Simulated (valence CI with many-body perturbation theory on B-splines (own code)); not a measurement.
Ds⁴⁵⁺: key properties

Calculated by valence CI with perturbative core correlation (CI+MBPT): five valence electrons over a frozen Dirac-Fock core [Kr] 4d10 4f14, radial functions for each j: 11 s, 11 p, 10 d, 8 f, 5 g, 2 h, with the one-electron correlation potential Σ1, the two-electron term Σ2, the three-electron term Σ3, Breit, model QED; selected CI, second order for the rest, scaled by the run's own slope (own B-spline code, finite nucleus).

The last digits are not significant, and no measured levels were compared; by estimate large intervals hold to a few tenths of a per cent, small ones and those within an open d or f shell to about a per cent. The list stops below the first excitations out of the core. The start configuration was taken from a lighter ion of the sequence.

Levels are named by their leading jj configuration (3d3/2^4 stands for four electrons in 3d with j = 3/2), which in mixed levels can hold well under half, so a name can repeat and another be missing.

Rates and lifetimes use the calculated energies. Strong lines usually hold to 10 to 20 %, long lifetimes can be off by a factor of two.

What is the ground level?

(5s^2 5p1/2^2 5p3/2) J=3/2, composition 49 % 5s2 5p3 2P° + 27 % 5s2 5p3 2D° + 24 % 5s2 5p3 4S°, g = 1.339.

Where does the other parity begin?

At (5s^2 5p1/2^2 5d3/2) J=3/2, 1315300 cm⁻¹.

What is the ionisation energy?

1843.8 eV.

How well does LS coupling describe the low levels?

Among the lowest 9 levels the leading LS term, summed over configurations, holds 63 % on average. For single configurations the figures are 62 % in LS and 98 % in jj coupling. Terms mix most in the J = 5/2 level at 1687200 cm⁻¹, where the leading one holds 36 %.

Name the longest-lived excited levels whose lifetime is computed, and their main decay.

(5s^2 5p1/2 5p3/2^2) J=5/2 at 1900900 cm⁻¹ lives 16.0 ns, mostly by E2 to (5s^2 5p1/2^2 5p3/2) J=3/2; (5s^2 5p1/2 5p3/2^2) J=1/2 at 1949000 cm⁻¹ lives 11.0 ns, mostly by M1 to (5s^2 5p1/2^2 5p3/2) J=3/2; (5s^2 5p1/2 5p3/2^2) J=3/2 at 1866600 cm⁻¹ lives 8.78 ns, mostly by M1 to (5s^2 5p1/2^2 5p3/2) J=3/2.

The run behind this needed 2.3 min on one thread of Arm Neoverse V1. The host was shared with other jobs, which can slow a run.
